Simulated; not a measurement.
Consider the ligand exchange at the Si–C bond: `CBC[SiH2]C` + arsine → `C[SiH2][AsH2]` + `CBC`.

Gas-phase electronic energies from the program, PBE0-D4/def2-TZVP geometries. CCSD(T)/CBS is the MP2 limit (def2-TZVPP, def2-QZVPP) plus CCSD(T) − MP2 in def2-TZVPP, frozen cores. Functionals use def2-TZVPP. For As outer-core shells are correlated without core-valence functions, which leaves a few kJ/mol of doubt a bond. Scalar relativity is left out up to krypton. One conformer a species, not always the lowest.

`CBC[SiH2]C`:

```xyz
16

C    -1.652    1.904   -0.805
B    -0.150    1.631   -0.480
C     0.524    0.260   -0.690
Si    0.332   -0.735    0.906
C     1.135   -2.416    0.736
H    -2.166    2.380    0.038
H    -2.225    1.031   -1.123
H    -1.693    2.649   -1.612
H     0.500    2.525   -0.004
H     1.604    0.312   -0.861
H     0.051   -0.355   -1.464
H     0.953    0.006    2.039
H    -1.116   -0.899    1.216
H     2.202   -2.317    0.525
H     1.022   -2.993    1.657
H     0.679   -2.984   -0.078
```

`[AsH3]`:

```xyz
4

As    0.197    0.477   -0.371
H    -1.159   -0.201   -0.509
H     0.913   -0.861   -0.259
H     0.049    0.584    1.140
```

`C[SiH2][AsH2]`:

Cartesian coordinates in Å:
```
C 0.108 1.220 -0.946
Si -0.411 0.169 0.514
As 1.108 -1.631 0.765
H -0.554 2.082 -1.054
H 0.067 0.642 -1.873
H 1.128 1.586 -0.818
H -1.810 -0.306 0.339
H -0.349 0.964 1.772
H 0.189 -2.360 1.735
H 0.525 -2.367 -0.435
```

`CBC`:

Z-matrix (Å, degrees):
```
C
B 1 1.558
H 1 1.093 2 113.7
H 1 1.102 2 105.5 3 114.6
H 1 1.092 2 115.1 3 -128.0
C 2 1.557 1 123.5 3 143.0
H 2 1.204 1 118.3 3 -36.9
H 6 1.102 2 105.4 1 -101.6
H 6 1.093 2 113.8 1 143.8
H 6 1.093 2 115.0 1 15.7
```

```csv
level,ΔE (kcal/mol),difference from CCSD(T)/CBS
PBE-D4,-4.6,-0.9
r2SCAN-D4,-3.9,-0.2
PBE0-D4,-4.6,-0.9
ωB97M-V,-3.0,0.7
B2PLYP,-4.1,-0.4
PBE,-5.1,-1.4
SCS-MP2/def2-TZVPP,-3.2,0.5
CCSD/def2-TZVPP,-3.2,0.5
HF/def2-QZVPP,-4.2,-0.5
CCSD/CBS(def2),-3.9,-0.2
CCSD(T)/CBS,-3.7,0
```

Largest T1 diagnostic among the species: 0.011.

In def2-TZVPP, CCSD(T) changes the Hartree–Fock value by +1.3 kcal/mol (the triples alone add +0.2 kcal/mol) and MP2 changes it by +1.0 kcal/mol.

CCSD(T)/CBS has its own doubt, a few kJ/mol and more with outer-core shells, so smaller differences from it don't rank the levels.

Wall times of runs on species here (4 to 16 atoms): PBE-D4/def2-TZVPP single point (4 runs), 0.35 to 3.3 s each on 2 to 4 threads; r2SCAN-D4/def2-TZVPP single point (4 runs), 0.65 to 6 s each on 2 to 4 threads; wB97M-V/def2-TZVPP single point (4 runs), 1.1 to 16 s each on 2 to 4 threads; PBE0-D4/def2-TZVP relaxation (4 runs), 1.4 to 31 s each on 2 to 4 threads; CCSD(T)/def2-TZVPP single point (4 runs), 0.95 s to 11 min each on 2 to 4 threads; CCSD(T)/def2-QZVPP single point, 2.5 min on 2 threads. They ran on AMD EPYC 7R13 or Arm Neoverse V2 (where recorded). Some hosts were shared with other jobs. The program was a development build.
